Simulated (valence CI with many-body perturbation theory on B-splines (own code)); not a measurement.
# Sensitivity of CI+MBPT for At LXXI

Computed by valence CI with perturbative core correlation (CI+MBPT): five valence electrons over a frozen Dirac-Fock core [Ne], radial functions for each j: 6 s, 6 p, 5 d, 3 f, 1 g, with the one-electron correlation potential Σ1 (screened to all orders), the two-electron term Σ2, the three-electron term Σ3, Breit, model QED; selected single and double excitations, second order for the rest, scaled by the run's own slope (own B-spline code, finite nucleus).

The last digits are not significant, and no measured levels were compared; by estimate large intervals hold to a few tenths of a per cent, small ones and those within an open d or f shell to about a per cent. Among the levels kept, up to 810 cm⁻¹ of a level comes from second order outside the variational space, and about a tenth of that is noise between levels of different J, which matters for small intervals.

The reference run has the lowest level (3s^2 3p1/2^2 3p3/2) J=3/2 and an ionisation energy of 8478.65 eV. Its largest variational space holds 10000 state functions.

Levels are named by their leading jj configuration (3d3/2^4 stands for four electrons in 3d with j = 3/2), which in mixed levels can hold well under half, so a name can repeat and another be missing. Letters in brackets count levels of one name in rising energy.

Changed runs:
A. natural orbitals for correlation on → off
B. box radius (bohr) 1.1872 → 3.3
C. correlating orbitals by l 3 3 3 2 1 → 4 4 3 0 0; shift of the energy in Σ1 (hartree) 0 → 31.25
D. size limit of the variational space 10000 → 100; second order for the rest on → off (bad on purpose)

Excitation energies of the reference run in cm⁻¹, and shifts in cm⁻¹:

| Level | Reference | A | B | C | D |
| --- | --- | --- | --- | --- | --- |
| (3s^2 3p1/2^2 3d3/2) J=3/2 | 2216370 | +522 | -1.2 | +2256 | +613 |
| (3s^2 3p1/2^2 3d5/2) J=5/2 | 3596700 | +612 | -1.4 | +2690 | +2152 |
| (3s^2 3p1/2 3p3/2^2) J=3/2 | 5488050 | -1312 | -0.5 | -570 | -567 |
| (3s^2 3p1/2 3p3/2^2) J=5/2 | 5597260 | -760 | -0.6 | +247 | -1359 |
| (3s^2 3p1/2 3p3/2^2) J=1/2 | 5747040 | -396 | -0.4 | +493 | -1559 |
| (3s 3p1/2^2 3p3/2^2) J=5/2 | 7258250 | -1259 | -1.2 | -707 | -1722 |
| (3s 3p1/2^2 3p3/2^2) J=3/2 | 7518840 | -744 | -1.4 | +434 | +2210 |
| (3s 3p1/2^2 3p3/2^2) J=1/2 | 7558950 | -443 | -1.2 | +227 | -78 |
| (3s^2 3p1/2 3p3/2 3d3/2) J=5/2 [a] | 7673180 | -854 | -1.7 | +1533 | +3398 |
| (3s^2 3p1/2 3p3/2 3d3/2) J=1/2 [a] | 7709130 | -1026 | -1.7 | +959 | -1612 |
| (3s^2 3p1/2 3p3/2 3d3/2) J=3/2 [a] | 7718010 | -813 | -1.7 | +1155 | +1846 |
| (3s^2 3p1/2 3p3/2 3d3/2) J=7/2 | 7789220 | -123 | -1.7 | +2633 | +3778 |
| Ionisation energy (eV) | 8478.65 | -0.52 | -0.00022 | -0.18 | -1.37 |

Cost: 5 timed runs behind this took 5.8 to 15 s of wall time each (median 13 s), on one thread of Arm Neoverse V2. The hosts were shared with other jobs, which can slow a run.
